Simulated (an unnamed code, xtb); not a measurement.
One start relaxed at several levels (xtb for GFN2-xTB, else the unnamed code in def2-TZVP; the unnamed code runs restricted): C4H6Si, drawn as C1=CC[Si]C1.

```xyz
11

C     -0.4996    -0.2455     0.9022
C     -0.9631     0.4096    -0.1685
C     -0.0333     0.6222    -1.3199
Si     1.5491    -0.1739    -0.7770
C      0.9176    -0.7215     0.8764
H     -1.1333    -0.4262     1.7645
H     -1.9842     0.7761    -0.2008
H     -0.4263     0.1240    -2.2303
H      0.1188     1.7069    -1.4978
H      0.9546    -1.8274     0.9594
H      1.4997    -0.2445     1.6919
```
Charge 0, spin multiplicity 1.

Bonds are judged by distance (1.2 times the sum of covalent radii, 1.32 for bridging hydrogen, 1.5 where pieces are held stiffly; atoms across a flat four-ring of two O, N, S or halogen bridges, and doubly bridged s-block atoms, are not joined).

```tsv
level	first stationary point	lowering from it (kcal/mol)	final structure	point group	C–C bonds (Å)	C–Si bonds (Å)	C–H bonds (Å)	lowest mode (cm⁻¹)	rough cost (core-s, shared machine)
GFN2-xTB	minimum	0.0	same bonds	C2v	1.322 to 1.499	1.940	1.082 to 1.095	92	-
B3LYP (VWN5)-D3(BJ)	minimum	0.0	same bonds	C2v	?	?	?	?	400
```

Q: Estimate the withheld B3LYP (VWN5)-D3(BJ) entries.

A: 
- B3LYP (VWN5)-D3(BJ), C–C bonds (Å): 1.332 to 1.504
- B3LYP (VWN5)-D3(BJ), C–Si bonds (Å): 1.924
- B3LYP (VWN5)-D3(BJ), C–H bonds (Å): 1.086 to 1.100
- B3LYP (VWN5)-D3(BJ), lowest mode (cm⁻¹): 100
